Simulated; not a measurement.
Geometry optimisation, DFT PBE, scalar-relativistic, plane waves, PAW.

input.yaml

```yaml
crystal:
  lattice:
    - [5.048742, 0.0, 0.0]
    - [2.524371, 4.372339, 0.0]
    - [0.0, 0.0, 15.676426]
  atoms:
    - { symbol: H, position: [0.1666667, 0.1666667, 0.0637901] }
    - { symbol: H, position: [0.6666667, 0.1666667, 0.0637901] }
    - { symbol: H, position: [0.1666667, 0.6666667, 0.0637901] }
    - { symbol: H, position: [0.6666667, 0.6666667, 0.0637901] }
    - { symbol: C, position: [0.1666667, 0.1666667, 0.1339591] }
    - { symbol: C, position: [0.6666667, 0.1666667, 0.1339591] }
    - { symbol: C, position: [0.1666667, 0.6666667, 0.1339591] }
    - { symbol: C, position: [0.6666667, 0.6666667, 0.1339591] }
    - { symbol: C, position: [-0.1666667, 0.3333333, 0.1668292] }
    - { symbol: C, position: [0.3333333, 0.3333333, 0.1668292] }
    - { symbol: C, position: [-0.1666667, 0.8333333, 0.1668292] }
    - { symbol: C, position: [0.3333333, 0.8333333, 0.1668292] }
    - { symbol: C, position: [-0.1666667, 0.3333333, 0.2654394] }
    - { symbol: C, position: [0.3333333, 0.3333333, 0.2654394] }
    - { symbol: C, position: [-0.1666667, 0.8333333, 0.2654394] }
    - { symbol: C, position: [0.3333333, 0.8333333, 0.2654394] }
    - { symbol: C, position: [0.0, 0.0, 0.2983094] }
    - { symbol: C, position: [0.5, 0.0, 0.2983094] }
    - { symbol: C, position: [0.0, 0.5, 0.2983094] }
    - { symbol: C, position: [0.5, 0.5, 0.2983094] }
    - { symbol: C, position: [0.1344666, 0.6918552, 0.3474278], spin: 1.0 }
magnetization:
  spin_polarized: true
basis:
  ecutwfc: 420.0
kpoints:
  mp_grid: { grid: [3, 3, 1] }
hamiltonian:
  xc: pbe
  pseudopotentials: { kind: paw, paw: { folder: soft_1 } }
scf:
  occupations: { method: gaussian, width: 0.05 }
  lower_state_search: "off"
relax:
  f_tol: 0.03
  max_steps: 60
  adjacent_minimum: "off"
  constraints: [{ sites: [0, 1, 2, 3, 4, 5, 6, 7, 8, 9, 10, 11] }]
output:
  write_density: true
  write_potential: true
  elf: true
  volumetric_format: npy
```

Launched with:

```bash
$ dft run input.yaml --threads 2 --pin off --max-ram 5120MiB --backend cpu --events-out ev --progress --plain --runs-dir out
```

Task: Where does it end, and by what steps?

Result: The run converged. Limits of this set-up: coarse k mesh, thin slab, slab without dipole correction. After 9 steps the energy has fallen by 2.153 eV; C13 moved furthest, 0.37 Å.

```csv
step,energy less start (eV),largest force component (eV/Å),accepted
0,0.0000,5.209,yes
1,-1.3882,3.141,yes
2,-2.0619,0.693,yes
3,-2.1189,0.263,yes
4,-2.1414,0.335,yes
5,-2.1474,0.217,yes
6,-2.1454,0.348,no
7,-2.1523,0.089,yes
8,-2.1531,0.042,yes
9,-2.1531,0.007,yes
```

```xyz
21
Lattice="5.0487 0.0000 0.0000 2.5244 4.3723 0.0000 0.0000 0.0000 15.6764" Properties=species:S:1:pos:R:3
H 1.262 0.729 1.000
H 3.787 0.729 1.000
H 2.524 2.915 1.000
H 5.049 2.915 1.000
C 1.262 0.729 2.100
C 3.787 0.729 2.100
C 2.524 2.915 2.100
C 5.049 2.915 2.100
C 0.000 1.457 2.615
C 2.524 1.457 2.615
C 1.262 3.644 2.615
C 3.787 3.644 2.615
C 0.000 1.457 4.527
C 2.524 1.430 4.146
C 1.238 3.658 4.146
C 3.810 3.657 4.146
C 0.000 -0.110 4.741
C 2.524 0.000 4.516
C 1.357 2.241 4.741
C 3.691 2.241 4.742
C 2.524 2.915 5.696
```

Whether the end is a true minimum wasn't checked by a vibrational analysis.

Time of the run: 3.8 min on 2 threads of Arm Neoverse V1 (shared host), peak memory 0.67 GiB.
